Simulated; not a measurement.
## Ligand exchange: C3H9AlO + GaH2(SH) → C3H9AlS + GaH2(OH)

Species: C3H9AlO `C[CH](C)[AlH][OH]`, singlet; GaH2(SH), singlet; C3H9AlS `C[CH](C)[AlH][SH]`, singlet; GaH2(OH), singlet. The partners trade OH for SH: Al–OH and Ga–SH bonds give way to Al–SH and Ga–OH.

Shapes, held fixed at every level: PBE0-D4/def2-TZVP. Flexible molecules stand in one conformer, not always the lowest. Programs: an electronic-structure code. The zero-point and thermal change to 298 K, harmonic and unscaled (PBE0-D4/def2-TZVP), is +0.2 kJ/mol.

```csv
level,kind,ΔH(298 K) (kJ/mol),less CCSD(T)/def2-TZVPP
HF/def2-TZVPP,Hartree–Fock,+59.9,+9.2
PBE-D4/def2-TZVPP,GGA,+48.6,-2.1
B3LYP-D4/def2-TZVPP,global hybrid,+54.9,+4.2
r2SCAN0-D4/def2-TZVPP,global hybrid,+54.5,+3.8
B2PLYP/def2-TZVPP,double hybrid,+54.2,+3.5
MP2/def2-SVP,perturbation theory,+49.3,-1.4
CCSD(T)/def2-TZVPP,coupled cluster or CI,+50.7,0.0
```

The highest level, CCSD(T)/def2-TZVPP, gives ΔH(298 K) = +50.7 kJ/mol; the levels span +48.6 to +59.9. The column of differences is taken from that level and isn't an error. No measured value is set beside it here. Relativity is left out for Ga. Outer-core shells of Ga are correlated, in sets that cover them unevenly.

Run times: 28 timed runs behind this (inputs of 5 to 14 atoms) needed 0.85 s to 15 min of wall time each (median 5.4 s), on 2 to 4 threads of AMD EPYC 7B13 or Arm Neoverse V1 (where recorded). Some hosts were shared, so the times are rough. The program was a development build.
